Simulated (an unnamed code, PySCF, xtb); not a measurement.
Reaction R1 → P1 + P2, each structure at its B3LYP-D3(BJ)/def2-SVP stationary point, reached from a drawn start (curvature not checked).
R1, H7NO4Si (SMILES N.O[Si](O)(O)O) (charge 0, multiplicity 1):
```xyz
13

O      0.067    -0.587    -1.207
Si    -0.878    -0.670     0.119
O     -0.642     0.744     0.981
O     -2.444    -0.918    -0.366
O     -0.551    -1.868     1.218
H      0.858     0.013    -1.108
H     -0.929     0.693     1.900
H     -2.634    -0.588    -1.252
H     -0.937    -2.727     1.010
N      1.924     1.270    -0.482
H      1.259     1.524     0.256
H      2.801     1.008    -0.032
H      2.107     2.106    -1.039
```
P1, H4O4Si (SMILES O[Si](O)(O)O) (charge 0, multiplicity 1):
```xyz
9

O      0.7111     1.2092    -0.8728
Si     0.0000     0.0000     0.0000
O     -1.0486     0.7366     1.0429
O     -0.6751    -1.0304    -1.1010
O      1.0125    -0.9154     0.9309
H      0.8517     2.0362    -0.3969
H     -1.2850     0.2231     1.8243
H     -1.0165    -0.6154    -1.9019
H      1.4497    -1.6439     0.4744
```
P2: NH3 (SMILES N), charge 0, multiplicity 1.

P less R. No zero-point or thermal terms. One arrangement of each flexible species, with no search for the lowest. No counterpoise correction.

Frozen-core correlation throughout. CBS: X⁻³ extrapolation of the correlation energy, Hartree–Fock from the larger set.

Codes used: unnamed code (Gaussian basis) for Hartree–Fock, density functionals and correlated methods; PySCF for the D3/D4 terms; xtb for the GFN methods. No computed number here is a measurement.

The comparison value is 9.49 kcal/mol (MP2/CBS(aug-cc-pV(T+d)Z, aug-cc-pV(Q+d)Z) + ΔCCSD(T)/aug-cc-pV(D+d)Z). It is a level with limits of its own, not the exact answer.

Problem. Order these levels by how close they come to the comparison value for the reaction energy, closest first: SVWN5/def2-TZVPPD, B3LYP-D3(BJ)/def2-TZVPPD, B3LYP/def2-TZVPPD, PBE/def2-TZVPPD, GFN1-xTB. Give each level's value less the comparison value.

Solution. PBE/def2-TZVPPD (0.18 kcal/mol), B3LYP-D3(BJ)/def2-TZVPPD (0.65 kcal/mol), B3LYP/def2-TZVPPD (-1.68 kcal/mol), GFN1-xTB (-3.17 kcal/mol), SVWN5/def2-TZVPPD (7.02 kcal/mol)

The unnamed code is an electronic-structure program.
